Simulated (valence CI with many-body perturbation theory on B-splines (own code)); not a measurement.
## Fr XXIII in three bases

Calculated by valence CI with perturbative core correlation (CI+MBPT): five valence electrons over a frozen Dirac-Fock core [Kr] 4d10 4f14, a basis of 9 s, 9 p, 8 d, 6 f, 3 g, 1 h functions for each j, with the one-electron correlation potential Σ1 (screened to all orders), the two-electron term Σ2, the three-electron term Σ3, Breit, model QED; selected single and double excitations, second order for the rest, scaled by the run's own slope (own B-spline code, finite nucleus).

No measured spectrum was set against this ion. As an estimate, levels hold to about 250 cm⁻¹ or 0.2 % of their energy and the worst to 1 %, as in measured heavy ions of charge 2 to 7; those with d or f electrons hold less well. The list stops below the first excitations out of the core.

The reference run has the lowest level (5s^2 5p1/2^2 5p3/2) J=3/2 and an ionisation energy of 599.747 eV. Its largest variational space holds 20000 state functions.

Levels are named by their leading jj configuration (3d3/2^4 stands for four electrons in 3d with j = 3/2), which in mixed levels can hold well under half, so a name can repeat and another be missing.

Changed runs:
A. basis 6 s, 6 p, 5 d, 3 f, 1 g
B. basis 5 s, 5 p, 4 d, 2 f

Excitation energies of the reference run in cm⁻¹, and shifts in cm⁻¹:

| Level | Reference | A | B |
| --- | --- | --- | --- |
| (5s^2 5p1/2 5p3/2^2) J=3/2 | 339605 | -144 | -404 |
| (5s^2 5p1/2 5p3/2^2) J=5/2 | 363268 | -33 | +33 |
| (5s^2 5p1/2 5p3/2^2) J=1/2 | 393258 | +35 | +260 |
| (5s^2 5p1/2^2 5d3/2) J=3/2 | 704403 | +39 | +415 |
| (5s^2 5p3/2^3) J=3/2 | 737559 | -86 | -59 |
| (5s 5p1/2^2 5p3/2^2) J=5/2 | 765642 | -151 | -249 |
| Ionisation energy (eV) | 599.747 | -0.046 | -0.147 |

Run times: 3 timed runs behind this took 60 s to 1.7 min of wall time each, on one thread of Arm Neoverse V2. The hosts were shared, so the times are rough.
